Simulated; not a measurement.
Start from `COC(=O)c1ccco1` and change one atom or group to get `Brc1ccco1`.

PBE0-D4/def2-TZVP geometries, multiplicity 1. Each molecule was computed in one conformer, which needn't be the lowest.

Scalar relativity is left out up to krypton. Spin–orbit coupling is left out; it splits and shifts lone-pair levels of the heavy atoms by tenths of an eV.

```json
{"property": "size of the dipole moment (ωB97M-V/def2-TZVPP) / D", "`COC(=O)c1ccco1`": "1.80"}
{"property": "LUMO energy (ωB97M-V/def2-TZVPP) / eV", "`COC(=O)c1ccco1`": "0.93"}
{"property": "LUMO energy (PBE/def2-TZVPP) / eV", "`COC(=O)c1ccco1`": "-2.05"}
{"property": "HOMO–LUMO gap (ωB97M-V/def2-TZVPP) / eV", "`COC(=O)c1ccco1`": "10.09"}
{"property": "ideal-gas entropy at 298 K and 1 bar (rigid rotor, harmonic PBE0-D4/def2-TZVP) / J/(mol·K)", "`COC(=O)c1ccco1`": "372"}
{"property": "HOMO energy (B3LYP/def2-TZVPP) / eV", "`COC(=O)c1ccco1`": "-6.87"}
```

**Question.** Give the same properties after the change, and the shifts. (Estimate.)

**Answer.** The program gave:
| property | `Brc1ccco1` | shift |
| --- | --- | --- |
| size of the dipole moment (ωB97M-V/def2-TZVPP) / D | 1.55 | -0.25 |
| LUMO energy (ωB97M-V/def2-TZVPP) / eV | 2.07 | 1.14 |
| LUMO energy (PBE/def2-TZVPP) / eV | -0.99 | 1.06 |
| HOMO–LUMO gap (ωB97M-V/def2-TZVPP) / eV | 10.79 | 0.70 |
| ideal-gas entropy at 298 K and 1 bar (rigid rotor, harmonic PBE0-D4/def2-TZVP) / J/(mol·K) | 314 | -58 |
| HOMO energy (B3LYP/def2-TZVPP) / eV | -6.41 | 0.46 |

With PBE0 the HOMO rises by 0.46 eV and the LUMO rises by 1.13 eV, so the gap widens by about 0.67 eV. PBE moves the HOMO by 0.46 eV and ωB97M-V by 0.45 eV. The zero-point energy changes by -139.7 kJ/mol with -18 modes. Dipoles are sizes alone; their direction can turn.

B3LYP here is the variant with VWN-RPA as its local correlation; programs differ in this.

Positive LUMOs are unbound, so they and the gaps depend on the basis.

Wall times of runs on species here (9 to 15 atoms): PBE0-D4/def2-TZVPP single point (2 runs), 3.6 to 7 s each on 2 to 4 threads, plus one NVIDIA H100 GPU for one of the runs; PBE0-D4/def2-TZVP vibrational analysis (2 runs), 2.6 to 3 min each on 2 to 4 threads, plus one NVIDIA H100 GPU for one of the runs. They ran on AMD EPYC 7R13 or Arm Neoverse V2. The hosts and some GPUs were shared, and the program was a development build.
